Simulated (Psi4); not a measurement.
tetraarsenic (As4), singlet, at a GFN2-xTB geometry.

Psi4 was given this input:
```
memory 2 GB

molecule mol {
0 1
As   -0.988186    0.085698   -1.072950
As    0.663388    1.292591    0.155566
As    0.992287   -1.019895   -0.332051
As   -0.667489   -0.358394    1.249436
}

set {
  basis cc-pvdz
  reference rks
}

energy('pbe')
print_variables()
```

**Question.** What does this run give for the total energy, nuclear repulsion energy, number of basis functions?

**Answer.** 
```yaml
total_energy: -8942.172935 Ha
nuclear_repulsion_energy: 1449.0691 Eh
number_of_basis_functions: 108
```
